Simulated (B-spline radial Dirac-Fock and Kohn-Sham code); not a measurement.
Elastic scattering of 69.4 eV electrons by neutral meitnerium

Calculated with an atomic code on a B-spline grid, using relativistic (Dirac) partial waves in the static field of the Dirac-Fock atom with Furness-McCarthy exchange, without polarisation or absorption potentials. Below a few hundred eV the neglected polarisation potential matters, most of all at small angles.

```tsv
θ (°)	dσ/dΩ (a₀²/sr)	Sherman function
0	98.3	0.000
10	75.2	0.011
20	35.2	0.039
30	11.6	0.120
40	4.31	0.231
50	2.64	0.173
60	1.44	0.005
70	0.514	-0.511
80	0.471	-0.785
90	0.847	-0.431
100	0.855	-0.346
110	0.469	-0.428
120	0.153	-0.717
130	0.0630	-0.645
140	0.0332	0.101
150	0.104	0.248
160	0.512	0.060
170	1.15	0.017
180	1.47	0.000
```

The total elastic cross section is 46.2 a₀², the first transport cross section 8.79 a₀² and the second, weighted with (3/2) sin²θ, 15.8 a₀². The mean deflection is ⟨1 − cos θ⟩ = 0.190, and 5.7 % of the collisions scatter beyond 90°.

On this grid of angles the cross section has minima near 80°, 140°, from interference among the few low partial waves with large phase shifts.
